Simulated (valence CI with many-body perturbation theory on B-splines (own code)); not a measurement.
The 104-electron sequence from Rf to Ts13+

Method: valence CI with perturbative core correlation (CI+MBPT): four valence electrons over a frozen Dirac-Fock core [Rn] 5f14, a basis of 9 s, 9 p, 10 d, 8 f, 5 g, 3 h, 1 i functions for each j, with the one-electron correlation potential Σ1, the two-electron term Σ2, the three-electron term Σ3, Breit, model QED; selected CI, second order for the rest, scaled by the run's own slope (own B-spline code, finite nucleus). Basis and details of the method differ along the sequence, and some ions are missing.

Excitation energies in eV above the lowest level of each ion. Labels name the leading LS component, so a column can jump where levels mix; a blank means that no level of the computed list carries the label, and where several do, the lowest of them is shown. The ionisation energies from NIST are mostly theoretical or semi-empirical. By estimate, terms of the open shell hold to 2 to 4 % up to charges of about 25 and to about 1 % beyond; near the neutral end and where shells cross, configurations can be misplaced by 0.1 to 0.6 eV.

```
  Ion  Lowest level  IE (eV)  IE, NIST (eV)  6d⁴ ³F_4  6d⁴ ⁵D_1  6d⁴ ⁵D_2  6d⁴ ³H_4  6d⁴ ⁵D_3  6d⁴ ³H_5  6d⁴ ³F_2
   Rf   6d²7s² ³F_2      6.2    6.02 ± 0.04                                                                      
 Sg2+    6d³7s ⁵F_1   25.583     25.8 ± 0.5               2.597     2.568               3.046                    
 Hs4+      6d⁴ ³P_0   51.677     51.2 ± 0.5     2.834     1.592     2.495     4.389     2.946     5.020     4.214
 Ds6+      6d⁴ ³P_0   83.784                    3.907     2.470     3.672     6.330     4.168     7.050     8.743
 Cn8+      6d⁴ ³P_0   120.39                    5.126     3.524     4.997     8.605     5.518     9.383     11.64
Mc11+      6d⁴ ³P_0   182.98                    7.228     5.417     7.243     12.61     12.75     13.45     16.19
Ts13+      6d⁴ ³P_0   229.55                    8.824     6.886     8.920     15.68     15.81     16.56     17.73
```

(1) Does the computed ground configuration or its J change in this range?

Shares of the ionisation energy in eV, for some of the ions:

```json
{"Ion": "Rf", "Σ1": "0.366", "Σ2": "-0.0832", "Σ3": "-0.0131", "Breit": "0.00773", "QED": "0.0182"}
{"Ion": "Hs4+", "Σ1": "1.50", "Σ2": "0.708", "Σ3": "-0.0214", "Breit": "-0.0178", "QED": "0.0123"}
{"Ion": "Cn8+", "Σ1": "1.87", "Σ2": "0.993", "Σ3": "-0.0180", "Breit": "-0.0609", "QED": "0.0258"}
{"Ion": "Ts13+", "Σ1": "2.18", "Σ2": "1.16", "Σ3": "-0.0211", "Breit": "-0.141", "QED": "0.0388"}
```

## Answers

(1) Yes, from 6d²7s² ³F_2 in Rf to 6d³7s ⁵F_1 in Sg2+; from 6d³7s ⁵F_1 in Sg2+ to 6d⁴ ³P_0 in Hs4+.

Timing: 7 timed runs behind this took 4.7 to 12 min of wall time each (median 5.7 min), on one thread of Arm Neoverse V2 or Intel Xeon at 2.3 GHz. The hosts were shared, so the times are rough.
